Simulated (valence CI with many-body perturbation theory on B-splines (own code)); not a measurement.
**Forbidden lines of Rf²¹⁺**

Calculated by valence CI with perturbative core correlation (CI+MBPT): five valence electrons over a frozen Dirac-Fock core [Xe] 4f14 5d10, radial functions for each j: 7 s, 7 p, 7 d, 7 f, 4 g, 2 h, with the one-electron correlation potential Σ1 (screened to all orders), the two-electron term Σ2, the three-electron term Σ3, Breit, model QED; selected single and double excitations, second order for the rest, scaled by the run's own slope (own B-spline code, finite nucleus).

No measured spectrum was set against this ion. As an estimate, terms of the open shell hold to a few per cent of their energy, and close levels can change places. Core correlation moves these levels by up to 18000 cm⁻¹, and in measured spectra 5 to 20 % of such shifts remained as error; rates that hang on mixing are uncertain with them. Among the levels kept, up to 510 cm⁻¹ of a level comes from second order outside the variational space, and about a tenth of that is noise between levels of different J, which matters for small intervals. The start configuration was taken from a lighter ion of the sequence.

Lines 51 to 100 of 120 in falling wavelength, among levels below 172670 cm⁻¹, chosen from the decays that carry over 1 % of a level's rate. Wavelengths and rates use the calculated energies, so an error of 2000 cm⁻¹ moves a line at 2986 Å by 6 % and its rate by three times that or more. S is in atomic units (e²a₀⁴ for E2 and M2, e²a₀⁶ for E3), for M1 in squared Bohr magnetons. Weak lines are less certain than strong ones. Lines between different terms over intervals too small for the method are left out, as are lines whose strength nearly cancels. Where a level lies close to another of its J and parity, the split of strength between their lines is uncertain.

Levels are named by their leading jj configuration (3d3/2^4 stands for four electrons in 3d with j = 3/2), which in mixed levels can hold well under half, so a name can repeat and another be missing. Letters in brackets count levels of one name in rising energy.

```
λ vac (Å)                            Upper                            Lower  Type   A (s⁻¹)  S (a.u.)
     2986            (5f7/2^3 6s^2) J=15/2      (5f5/2 5f7/2^2 6s^2) J=15/2    M1  4.69e+02  7.40e+00
     2973   (5f5/2^2 5f7/2 6s^2) J=5/2 [b]             (5f5/2^3 6s^2) J=5/2    M1  2.90e+02  1.69e+00
     2927             (5f7/2^3 6s^2) J=9/2   (5f5/2 5f7/2^2 6s^2) J=7/2 [a]    M1  4.78e+02  4.44e+00
     2830   (5f5/2 5f7/2^2 6s^2) J=7/2 [a]   (5f5/2^2 5f7/2 6s^2) J=5/2 [a]    M1  8.59e+02  5.78e+00
     2814   (5f5/2 5f7/2^2 6s^2) J=5/2 [a]   (5f5/2^2 5f7/2 6s^2) J=7/2 [b]    M1  1.08e+02  5.37e-01
     2753  (5f5/2 5f7/2^2 6s^2) J=13/2 [b]  (5f5/2^2 5f7/2 6s^2) J=11/2 [b]    M1  1.81e+02  1.96e+00
     2751             (5f7/2^3 6s^2) J=9/2   (5f5/2 5f7/2^2 6s^2) J=9/2 [a]    M1  2.78e+02  2.14e+00
     2718  (5f5/2^2 5f7/2 6s^2) J=11/2 [b]  (5f5/2^2 5f7/2 6s^2) J=11/2 [a]    M1  3.30e+01  2.95e-01
     2708      (5f5/2 5f7/2^2 6s^2) J=15/2      (5f5/2^2 5f7/2 6s^2) J=13/2    M1  4.58e+02  5.39e+00
     2610   (5f5/2 5f7/2^2 6s^2) J=9/2 [b]   (5f5/2^2 5f7/2 6s^2) J=7/2 [b]    M1  6.79e+02  4.48e+00
     2608   (5f5/2 5f7/2^2 6s^2) J=3/2 [b]   (5f5/2^2 5f7/2 6s^2) J=5/2 [b]    M1  1.80e+02  4.72e-01
     2592   (5f5/2 5f7/2^2 6s^2) J=3/2 [b]       (5f5/2^2 5f7/2 6s^2) J=1/2    M1  6.80e+02  1.76e+00
     2591   (5f5/2 5f7/2^2 6s^2) J=3/2 [a]   (5f5/2^2 5f7/2 6s^2) J=5/2 [a]    M1  1.58e+02  4.06e-01
     2587   (5f5/2 5f7/2^2 6s^2) J=3/2 [b]   (5f5/2^2 5f7/2 6s^2) J=3/2 [b]    M1  4.17e+02  1.07e+00
     2580   (5f5/2 5f7/2^2 6s^2) J=3/2 [a]   (5f5/2^2 5f7/2 6s^2) J=3/2 [a]    M1  1.04e+03  2.66e+00
     2565   (5f5/2 5f7/2^2 6s^2) J=7/2 [b]   (5f5/2^2 5f7/2 6s^2) J=7/2 [b]    M1  5.54e+01  2.77e-01
     2546  (5f5/2 5f7/2^2 6s^2) J=11/2 [a]      (5f5/2^2 5f7/2 6s^2) J=13/2    M1  8.32e+01  6.11e-01
     2541   (5f5/2 5f7/2^2 6s^2) J=9/2 [a]   (5f5/2^2 5f7/2 6s^2) J=9/2 [a]    M1  7.99e+02  4.86e+00
     2489   (5f5/2 5f7/2^2 6s^2) J=7/2 [c]   (5f5/2 5f7/2^2 6s^2) J=7/2 [a]    M1  3.15e+01  1.44e-01
     2446   (5f5/2^2 5f7/2 6s^2) J=9/2 [b]  (5f5/2^2 5f7/2 6s^2) J=11/2 [a]    M1  1.48e+01  8.05e-02
     2407   (5f5/2 5f7/2^2 6s^2) J=7/2 [a]   (5f5/2^2 5f7/2 6s^2) J=9/2 [a]    M1  1.41e+01  5.85e-02
     2352  (5f5/2 5f7/2^2 6s^2) J=13/2 [a]  (5f5/2^2 5f7/2 6s^2) J=11/2 [a]    M1  1.40e+03  9.48e+00
     2325   (5f5/2^2 5f7/2 6s^2) J=9/2 [a]             (5f5/2^3 6s^2) J=9/2    M1  6.54e+02  3.05e+00
     2318   (5f5/2 5f7/2^2 6s^2) J=5/2 [a]   (5f5/2^2 5f7/2 6s^2) J=7/2 [a]    M1  2.85e+02  7.89e-01
     2297   (5f5/2 5f7/2^2 6s^2) J=5/2 [b]   (5f5/2^2 5f7/2 6s^2) J=5/2 [b]    M1  7.98e+02  2.15e+00
     2281   (5f5/2 5f7/2^2 6s^2) J=5/2 [b]   (5f5/2^2 5f7/2 6s^2) J=3/2 [b]    M1  3.98e+02  1.05e+00
     2280  (5f5/2 5f7/2^2 6s^2) J=11/2 [a]   (5f5/2^2 5f7/2 6s^2) J=9/2 [a]    M1  5.01e+02  2.64e+00
     2250  (5f5/2 5f7/2^2 6s^2) J=13/2 [b]      (5f5/2^2 5f7/2 6s^2) J=15/2    M1  8.54e+01  5.05e-01
     2214            (5f7/2^3 6s^2) J=15/2  (5f5/2 5f7/2^2 6s^2) J=13/2 [a]    M1  1.22e+03  7.84e+00
     2209   (5f5/2 5f7/2^2 6s^2) J=5/2 [a]   (5f5/2^2 5f7/2 6s^2) J=5/2 [a]    M1  1.11e+02  2.67e-01
     2201   (5f5/2 5f7/2^2 6s^2) J=5/2 [a]   (5f5/2^2 5f7/2 6s^2) J=3/2 [a]    M1  2.73e+02  6.48e-01
     2178   (5f5/2 5f7/2^2 6s^2) J=9/2 [b]   (5f5/2^2 5f7/2 6s^2) J=7/2 [a]    M1  3.81e+01  1.46e-01
     2147   (5f5/2 5f7/2^2 6s^2) J=7/2 [b]   (5f5/2^2 5f7/2 6s^2) J=7/2 [a]    M1  1.03e+01  3.03e-02
     2144   (5f5/2^2 5f7/2 6s^2) J=3/2 [b]             (5f5/2^3 6s^2) J=3/2    M1  2.56e+01  3.74e-02
     2141       (5f5/2^2 5f7/2 6s^2) J=1/2             (5f5/2^3 6s^2) J=3/2    M1  5.20e+02  3.78e-01
     2130   (5f5/2^2 5f7/2 6s^2) J=5/2 [b]             (5f5/2^3 6s^2) J=3/2    M1  2.83e+02  6.08e-01
     2105             (5f7/2^3 6s^2) J=9/2   (5f5/2^2 5f7/2 6s^2) J=9/2 [b]    M1  2.22e+02  7.67e-01
     2091      (5f5/2 5f7/2^2 6s^2) J=17/2      (5f5/2^2 5f7/2 6s^2) J=15/2    M1  3.81e+02  2.32e+00
     1992       (5f5/2 5f7/2^2 6s^2) J=1/2   (5f5/2^2 5f7/2 6s^2) J=3/2 [a]    M1  1.09e+02  6.40e-02
     1948   (5f5/2^2 5f7/2 6s^2) J=7/2 [a]             (5f5/2^3 6s^2) J=9/2    M1  1.39e+02  3.04e-01
     1938             (5f7/2^3 6s^2) J=9/2  (5f5/2^2 5f7/2 6s^2) J=11/2 [b]    M1  1.93e+02  5.20e-01
     1934   (5f5/2 5f7/2^2 6s^2) J=5/2 [b]   (5f5/2^2 5f7/2 6s^2) J=7/2 [b]    M1  3.99e+02  6.42e-01
     1923  (5f5/2 5f7/2^2 6s^2) J=11/2 [b]      (5f5/2^2 5f7/2 6s^2) J=13/2    M1  7.51e+01  2.38e-01
     1921   (5f5/2 5f7/2^2 6s^2) J=9/2 [a]  (5f5/2^2 5f7/2 6s^2) J=11/2 [a]    M1  1.91e+02  5.02e-01
     1791  (5f5/2 5f7/2^2 6s^2) J=13/2 [b]      (5f5/2^2 5f7/2 6s^2) J=13/2    M1  1.78e+02  5.31e-01
     1778   (5f5/2 5f7/2^2 6s^2) J=3/2 [b]   (5f5/2^2 5f7/2 6s^2) J=5/2 [a]    M1  2.90e+02  2.41e-01
     1768  (5f5/2 5f7/2^2 6s^2) J=11/2 [a]  (5f5/2^2 5f7/2 6s^2) J=11/2 [a]    M1  1.85e+02  4.56e-01
     1767  (5f5/2 5f7/2^2 6s^2) J=11/2 [b]   (5f5/2^2 5f7/2 6s^2) J=9/2 [a]    M1  3.72e+01  9.13e-02
     1739   (5f5/2 5f7/2^2 6s^2) J=7/2 [d]   (5f5/2^2 5f7/2 6s^2) J=9/2 [b]    M1  5.46e+02  8.51e-01
     1736   (5f5/2 5f7/2^2 6s^2) J=7/2 [c]   (5f5/2^2 5f7/2 6s^2) J=5/2 [b]    M1  4.03e+02  6.25e-01
```

Time and hardware: the calculation behind this took 23 min of wall time on one thread of Intel Xeon at 2.3 GHz. The host was shared, so the time is rough.
